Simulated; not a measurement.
Reactions of C2H11GaSi2 (`C[SiH2][CH2][GaH][SiH3]`).

Computed with an electronic-structure code on PBE0-D4/def2-TZVP structures; ΔE is electronic, products minus reactants. CCSD(T)/CBS adds triple-zeta CCSD(T) − MP2 to the extrapolated MP2 energy (def2 sets, frozen cores). This one scheme is used for every species. For Ga outer-core shells are correlated without core-valence functions, which leaves a few kJ/mol of doubt a bond. Scalar relativity is left out up to krypton. Each species was taken in one conformer, which may not be the lowest.

| reaction | CCSD/CBS(def2) (eV) |
| --- | --- |
| `C[SiH2][CH2][GaH][SiH3]` + fluoromethane → `F[CH2][GaH][SiH3]` + `C[SiH2]C` | 0.35 |
| `C[SiH2][CH2][GaH][SiH3]` + `CC=C=N` → `N=C=[CH][GaH][SiH3]` + `CC[SiH2]C` | -0.26 |
| `C[SiH2][CH2][GaH][SiH3]` + `BB(C)C` → `BB(C)C[SiH3]` + `C[SiH2][CH2][GaH2]` | 0.10 |
| `C[SiH2][CH2][GaH][SiH3]` + CH₃OH → `COC[SiH2]C` + `[SiH3][GaH2]` | 1.17 |
| `C[SiH2][CH2][GaH][SiH3]` + HCl → `C[SiH2]Cl` + `[CH3][GaH][SiH3]` | -0.92 |
| `C[SiH2][CH2][GaH][SiH3]` + CH₃OH → `CO[SiH3]` + `C[SiH2][CH2][GaH2]` | -0.71 |
| `C[SiH2][CH2][GaH][SiH3]` + `COB(O)S` → `COB(S)O[SiH3]` + `C[SiH2][CH2][GaH2]` | -0.71 |
| `C[SiH2][CH2][GaH][SiH3]` + `BNB` → `BN(B)[SiH2]C` + `[CH3][GaH][SiH3]` | -0.20 |
| `C[SiH2][CH2][GaH][SiH3]` + `O=CO[SiH3]` → `[SiH3][O][GaH][SiH3]` + `C[SiH2]CC=O` | -0.47 |
| `C[SiH2][CH2][GaH][SiH3]` + `BS` → `B[S][GaH][SiH3]` + `C[SiH2]C` | -0.91 |

Give the CCSD(T)/CBS values in the same order. (Estimate.)

The program gave: 0.37, -0.28, 0.10, 1.18, -0.89, -0.67, -0.67, -0.18, -0.44, -0.90 eV.

Largest T1 diagnostic: 0.016, for `O=CO[SiH3]`.

Wall times of runs on species here (2 to 16 atoms): PBE0-D4/def2-TZVP relaxation (26 runs), 0.65 s to 2.2 min each on 2 to 4 threads, plus one NVIDIA H100 GPU for 4 of the runs; PBE0-D4/def2-TZVP vibrational analysis (23 runs), 1.5 s to 5 min each on 2 to 4 threads, plus one NVIDIA H100 GPU for 2 of the runs. They ran on various AMD EPYC, Arm Neoverse and Intel Xeon processors (where recorded). Some hosts and some GPUs were shared, so the times are rough. The program was a development build.
